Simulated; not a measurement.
`CC1CB1O` + `BN=C` → `BN=CC` + `OB1CC1` at 600 K and 1 bar (formal exchange of groups at a C–C bond).

Calculated with an electronic-structure code (gas phase, PBE0-D4/def2-TZVP geometries, no zero-point term in ΔE). CCSD(T)/CBS is the MP2 limit (def2-TZVPP, def2-QZVPP) plus CCSD(T) − MP2 in def2-TZVPP, frozen cores. One conformer a species, not always the lowest.

| species | CCSD(T)/CBS energy (Eh) | H − E (kJ/mol) | S (J/(mol·K)) |
| --- | --- | --- | --- |
| `CC1CB1O` | -218.34574 | 319.3 | 403.8 |
| `BN=C` | -119.93970 | 171.2 | 306.0 |
| `BN=CC` | -159.20986 | 258.6 | 369.6 |
| `OB1CC1` | -179.08502 | 231.8 | 349.6 |

H − E and S are ideal-gas, rigid-rotor, harmonic terms from PBE0-D4/def2-TZVP, for one conformer and one mirror image of each species. 1 Eh = 2625.50 kJ/mol, R = 8.31446 J/(mol·K).

**Question.** By hand: ΔE, ΔH, ΔS and ΔG.

**Answer.** ΔE = (-159.20986) + (-179.08502) − (-218.34574) − (-119.93970) = -0.00944 Eh = -24.8 kJ/mol. Δ(H − E) = 258.6 + 231.8 − 319.3 − 171.2 = -0.1, so ΔH = -24.9 kJ/mol. ΔS = 369.6 + 349.6 − 403.8 − 306.0 = 9.4 J/(mol·K). ΔG = -24.9 − 600 × (9.4)/1000 = -30.5 kJ/mol.

**Question.** By hand: the equilibrium constant, and the temperature at which ΔG would vanish if ΔH and ΔS stayed fixed.

**Answer.** log₁₀ K = −ΔG/(RT ln 10) = 2.7. ΔH and −TΔS have one sign here, so there is no such temperature.

The number of gas molecules stays the same, so ΔS is small and ΔH decides. A doubt of 5 kJ/mol in ΔE shifts log₁₀ K by 0.4 here. Other conformers and mirror images would add mixing entropy, several J/(mol·K) or more a flexible species. These are equilibria of isolated gas molecules and say nothing of rates. Largest T1 diagnostic: 0.016 (customary marks: 0.02 for closed shells, 0.045 for open ones).

ΔS is within the doubt of such terms, so its sign, and with it that verdict, could turn.

Wall times of runs on species here (7 to 12 atoms): PBE0-D4/def2-TZVPP single point (4 runs), 0.95 to 2.3 s each; MP2/def2-QZVPP single point (4 runs), 6.5 to 21 s each; PBE0-D4/def2-TZVP relaxation (4 runs), 7 to 23 s each; CCSD(T)/def2-TZVPP single point (4 runs), 12 s to 2 min each; PBE0-D4/def2-TZVP vibrational analysis (4 runs), 37 s to 2.3 min each. They ran on 2 to 4 threads of various AMD EPYC and Arm Neoverse processors (where recorded). Some hosts were shared, so the times are rough. The program was a development build.
